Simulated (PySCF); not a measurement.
Symmetry of computed structures. Level of theory: PBE0/pcSseg-1 in PySCF (dipole) on a GFN2-xTB geometry, gas phase. The symmetry is that of the one conformer found, every atom within 0.08 Å of its image; none is proved a minimum here.

Task: `[N:1]#[C:2][C@@:3]12[CH2:4][CH2:5][CH2:6][C@:7]1([C:8]#[N:9])[O:10]2` with C2–C3–C4–C5 167°, C3–C4–C5–C6 -31°, C4–C5–C6–C7 31°, C5–C6–C7–C8 -167°: symmetry, top, dipole?

Result: Cs; asymmetric top; symmetry number 1; 2 operations, which sort the 16 atoms into 10 sets; dipole 6.34 D, in the ac plane, which is the mirror; A, B, C = 1731, 1554, 949.4 MHz; heavy atoms equivalent by symmetry: N1/N9, C2/C8, C3/C7, C4/C6.

Task: Point group, rotor type and polarity of `[CH3:1][CH2:2]/[CH:3]=[N:4]/[N:5]=[C:6]([CH2:7][CH3:8])[CH2:9][CH3:10]` with C1–C2–C3–N4 119°, C3–N4–N5–C6 -97°, N5–C6–C7–C8 91°, N5–C6–C9–C10 102°?

Result: C1; near-prolate asymmetric top; symmetry number 1; this conformer is chiral (no improper operation); dipole 1.96 D; A, B, C = 2431, 572.4, 497.8 MHz.

Task: What symmetry has `[CH2:1]1[CH2:2][CH:3]([NH:4][N:5]2[CH2:6][CH2:7][CH2:8][CH2:9]2)[CH2:10]1` with C2–C3–N4–N5 -163°, C3–N4–N5–C6 -88°, C10–C1–C2–C3 13°, C1–C2–C3–N4 -136°, N4–N5–C6–C7 -83°, N5–C6–C7–C8 -25°?

Result: C1; near-prolate asymmetric top; symmetry number 1; this conformer is chiral (no improper operation); dipole 1.41 D.

Cost: 3 timed runs behind this (PBE0/pcSseg-1 NMR shielding; inputs of 16 to 26 atoms) took 34 to 66 s of wall time each, on one thread of Arm Neoverse V1 or Arm Neoverse V2 (where recorded). Some hosts were shared with other jobs.
